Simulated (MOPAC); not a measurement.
TeCl⁺ is run here as a closed-shell singlet (RHF). It is valence-isoelectronic with O₂ and SO, so a triplet is expected to lie lower; this run does not test that. MOPAC's line "SYSTEM IS A GROUND STATE" means only that no vibration is imaginary.

MOPAC input (PM3):

```
PM3 FORCE THERMO(298,298) PRECISE LET CHARGE=1 GEO-OK AUX(PRECISION=9) THREADS=1
ClTe

Te    0.00000000 1    0.00000000 1   -0.55803845 1
Cl    0.00000000 1   -0.00000000 1    1.69536932 1
```

Output:

```
 *******************************************************************************
 **                                                                           **
 **                              MOPAC v23.2.5                                **
 **                                                                           **
 *******************************************************************************
 ** MOPAC's Digital Object Identifier: https://doi.org/10.5281/zenodo.6511958 **
 **                                                                           **
 ** Please cite the open-source release paper for use of this MOPAC version:  **
 ** J. E. Moussa and J. J. P. Stewart (2026)                                  **
 ** MOPAC: An open-source semiempirical molecular orbital program             **
 ** J. Open Source Softw., 11(119), 8025, https://doi.org/10.21105/joss.08025 **
 *******************************************************************************

                              PM3 CALCULATION RESULTS

 *******************************************************************************
 *  PM3        - The PM3 Hamiltonian to be used
 *  GEO-OK     - OVERRIDE INTERATOMIC DISTANCE AND OTHER SAFETY CHECKS
 *
 *
 *
 *                 CHARGE ON SYSTEM = +1
 *
 *
 *
 *  LET        - OVERRIDE SOME SAFETY CHECKS
 *  PRECISE    - TIGHTER CRITERIA TO BE USED
 *  FORCE      - FORCE CALCULATION SPECIFIED
 *  AUX        - OUTPUT AUXILIARY INFORMATION
 *  THERMO     - THERMODYNAMIC QUANTITIES TO BE CALCULATED
 *******************************************************************************
PM3 FORCE THERMO(298,298) PRECISE LET CHARGE=1 GEO-OK AUX(PRECISION=9) THREADS=1
 ClTe

   ATOM   CHEMICAL          X               Y               Z
  NUMBER   SYMBOL      (ANGSTROMS)     (ANGSTROMS)     (ANGSTROMS)

     1      Te          0.00000000  *   0.00000000  *  -0.55803845  *
     2      Cl          0.00000000  *  -0.00000000  *   1.69536932  *

          CARTESIAN COORDINATES

    NO.       ATOM           X           Y           Z

     1        Te          0.0000      0.0000     -0.5580
     2        Cl          0.0000     -0.0000      1.6954

 Cl: (PM3): J. J. P. STEWART, J. COMP. CHEM. 10, 209 (1989).
 Te: (PM3): J. J. P. STEWART, J. COMP. CHEM. 12, 320-341 (1991).

           Empirical Formula: Te Cl  =     2 atoms

      MOLECULAR POINT GROUP   :   C*v

      RHF CALCULATION, NO. OF DOUBLY OCCUPIED LEVELS = 6

          HEAT OF FORMATION =     238.152457 KCALS/MOLE

          CARTESIAN COORDINATE DERIVATIVES

   NUMBER  ATOM         X            Y            Z

     1      Te     -0.000346     0.000000     0.000000
     2      Cl      0.000346     0.000000     0.000000

 DIPOLE           X         Y         Z       TOTAL
 POINT-CHG.     3.143     0.000    -0.000     3.143
 HYBRID        -0.435     0.000    -0.000     0.435
 SUM            2.708     0.000    -0.000     2.708

          GRADIENT NORM =   0.00049

          MOLECULAR WEIGHT =  163.05

          ROTATIONAL CONSTANTS IN CM(-1)

          A =    0.00000000   B =    0.11965809   C =    0.11965809

           PRINCIPAL MOMENTS OF INERTIA IN UNITS OF 10**(-40)*GRAM-CM**2

          A =        0.0000   B =      233.9395   C =      233.9395

          ORIENTATION OF MOLECULE IN FORCE CALCULATION

    NO.       ATOM         X         Y         Z

     1         Te      -0.4900    0.0000    0.0000
     2         Cl       1.7634    0.0000   -0.0000

    FIRST DERIVATIVES WILL BE USED IN THE CALCULATION OF SECOND DERIVATIVES

    FOR POINT-GROUP C*v  THERE ARE  84 UNIQUE SYMMETRY FUNCTIONS.

(To convert to Hartree/Bohr^2, multiply by (10^(-21) x N x a0^2)/(4.184 x 627.51) =  0.0642)

           FORCE MATRIX IN MILLIDYNES/ANGSTROM

                 Te  1      Cl  2
 ------------------------------
    Te    1   1.647738
    Cl    2   1.647871   1.648004

          HEAT OF FORMATION =     238.152457 KCALS/MOLE

          ZERO POINT ENERGY       0.454 KCAL/MOL

           NORMAL COORDINATE ANALYSIS (Total motion = 1 Angstrom)

   Root No.       1

                 1 Sig

                 317.5

           1   -0.2174
           2    0.0000
           3    0.0000
           4    0.7826
           5   -0.0000
           6   -0.0000

           MASS-WEIGHTED COORDINATE ANALYSIS (NORMAL COORDINATES)

   Root No.       1

                 1 Sig

                 317.5

           1   -0.4663
           2    0.0000
           3    0.0000
           4    0.8846
           5   -0.0000
           6   -0.0000

          DESCRIPTION OF VIBRATIONS

 VIBRATION          1    1Sig        ATOM PAIR     ENERGY CONTRIBUTION    RADIAL
 FREQUENCY           317.50         Te1 -- Cl2        +100.0% (100.0%)    100.0%
 TRANSITION DIPOLE   0.7843
 TRAVEL (Ang.)       0.0875
 REDUCED MASS       27.7444
 EFFECTIVE MASS     50.6334
 FORCE CONSTANT      1.6479

      SYMMETRY NUMBER FOR POINT-GROUP C*v =  1

          SYSTEM IS A GROUND STATE

 ClTe

          MOLECULE IS LINEAR

          THERE ARE  1 GENUINE VIBRATIONS IN THIS SYSTEM
          THIS THERMODYNAMICS CALCULATION IS LIMITED TO
          MOLECULES WHICH HAVE NO INTERNAL ROTATIONS

                    CALCULATED THERMODYNAMIC PROPERTIES
                                          *
   TEMP. (K)   PARTITION FUNCTION   H.O.F.    ENTHALPY  HEAT CAPACITY ENTROPY
                                   KCAL/MOL   CAL/MOLE    CAL/K/MOL  CAL/K/MOL

 298.00  VIB.     0.1275D+01                   249.9563     1.6398     1.3221
         ROT.     0.1731D+04                   592.1869     1.9872    16.8046
         INT.     0.2208D+04                   842.1432     3.6270    18.1267
         TRA.     0.2013D+28                  1480.4672     4.9680    41.1731
         TOT.                      238.152    2322.6104     8.5951    59.2998

   *: NOTE: HEATS OF FORMATION ARE RELATIVE TO THE
            ELEMENTS IN THEIR STANDARD STATE AT 298K
              (=  Standard Enthalpy of Formation).

            Hvib:  Zero-point energy is not included.
                   frequencies of less than zero cm-1 are not included.
            Hrot = (3/2)RT
            Htra = (3/2)RT + pV = (5/2)RT

            Heat capacity is Cp, not Cv

          For more information, see: HTTP://OpenMOPAC.net/Manual/thermochemistry.html

           FORCE CONSTANT IN CARTESIAN COORDINATES (Millidynes/A)

    ATOM   CHEMICAL       X               Y               Z
   NUMBER   SYMBOL  FORCE CONSTANT  FORCE CONSTANT  FORCE CONSTANT

      1      Te        1.647871        0.000273        0.000273
      2      Cl        1.647870        0.000273        0.000273

 **********************
 *                    *
 * JOB ENDED NORMALLY *
 *                    *
 **********************

 == MOPAC DONE ==
```

The dipole moment of an ion depends on the origin.
